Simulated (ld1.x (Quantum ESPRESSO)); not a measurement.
**Building the TM potential for Cr (PBE, scalar-relativistic).**

Cr (Z = 24), norm-conserving Troullier–Martins (Kleinman–Bylander form), made with ld1.x (Quantum ESPRESSO) 7.5 (PBE, scalar-relativistic). Core [Ar], reference 3d5 4s0.5 4p0 (charge +0.5). Waves: 4s (bound): rc 2.00 bohr; 3d (bound): rc 0.95 bohr; 4p (bound, empty): rc 3.45 bohr. Local part: the p channel. Core correction: a·sin(br)/r model core inside 0.50 bohr.

All-electron outer shells of the reference configuration (PBE, scalar-relativistic, ld1.x):

| shell | level (eV) | outermost node (bohr) | outermost maximum (bohr) |
| --- | --- | --- | --- |
| 3p | -48.75 | 0.33 | 0.80 |
| 4s | -6.86 | 1.12 | 2.68 |
| 3d | -6.21 | – | 0.84 |
| 4p | -3.36 | 1.24 | 3.52 |

Problem. Is a potential produced?

Solution. No. ld1.x (Quantum ESPRESSO) 7.5 stopped with "run_pseudo: Errors in PS-KS equation": the pseudo-atom solver did not find the valence states with the expected number of nodes, which is the usual sign of a ghost state.

Run time: the calculation behind this lasted 0.47 s of wall time on one thread (processor not recorded).
